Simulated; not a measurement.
Results of a calculation; reference values are marked as such.
Species: Sg+. Configuration: [Rn] 5f13 6d3 7s1 7p2 (not the ground configuration). Code: a radial shooting solver on a logarithmic mesh with Libxc functionals. Model: Dirac Kohn-Sham, PBEsol, spin-unpolarised, spherical densities, point nucleus; open shells are shared between the two j in proportion to 2j + 1.

Normalised radial functions P(r) = r R(r) (large component), r in bohr:

r           5f7/2    7s1/2    7p3/2
0.002013   0.0000   0.0599   0.0027
0.002772   0.0000   0.0645   0.0046
0.003848   0.0000   0.0653   0.0080
0.005299   0.0000   0.0594   0.0133
0.007297   0.0001   0.0437   0.0214
0.01005    0.0003   0.0156   0.0330
0.01395    0.0011  -0.0252   0.0478
0.01921    0.0034  -0.0680   0.0620
0.02646    0.0099  -0.0937   0.0678
0.03643    0.0274  -0.0745   0.0529
0.05058    0.0718   0.0063   0.0058
0.06965    0.1644   0.1050  -0.0589
0.09592    0.3260   0.1201  -0.0916
0.1321     0.5324  -0.0159  -0.0334
0.1834     0.6582  -0.1724   0.0898
0.2525     0.4836  -0.0806   0.1128
0.3477    -0.0808   0.1914  -0.0456
0.4789    -0.7893   0.1890  -0.1799
0.6648    -1.1803  -0.1970  -0.0342
0.9155    -1.0462  -0.3700   0.2329
1.261     -0.6466  -0.0004   0.2594
1.736     -0.2859   0.5372  -0.0437
2.41      -0.0843   0.7327  -0.4371
3.319     -0.0161   0.5196  -0.6014
4.571     -0.0016   0.2113  -0.4649
6.295     -0.0001   0.0451  -0.2133
8.738     0.0000   0.0040  -0.0522
12.03     0.0000   0.0001  -0.0060

5f7/2: eigenvalue -47.772 eV, 1 radial node at r = 0.335 bohr, <r> = 0.858 bohr, 90 % of the charge inside 1.32 bohr. 7s1/2: eigenvalue -17.758 eV, 6 radial nodes at r = 0.0115, 0.0496, 0.129, 0.278, 0.571, 1.26 bohr, <r> = 2.62 bohr, 90 % of the charge inside 3.75 bohr. 7p3/2: eigenvalue -8.354 eV, 5 radial nodes at r = 0.0521, 0.145, 0.323, 0.692, 1.68 bohr, <r> = 3.78 bohr, 90 % of the charge inside 5.46 bohr.

Time and hardware: the calculation behind this took 0.4 s of wall time on one thread (processor not recorded).
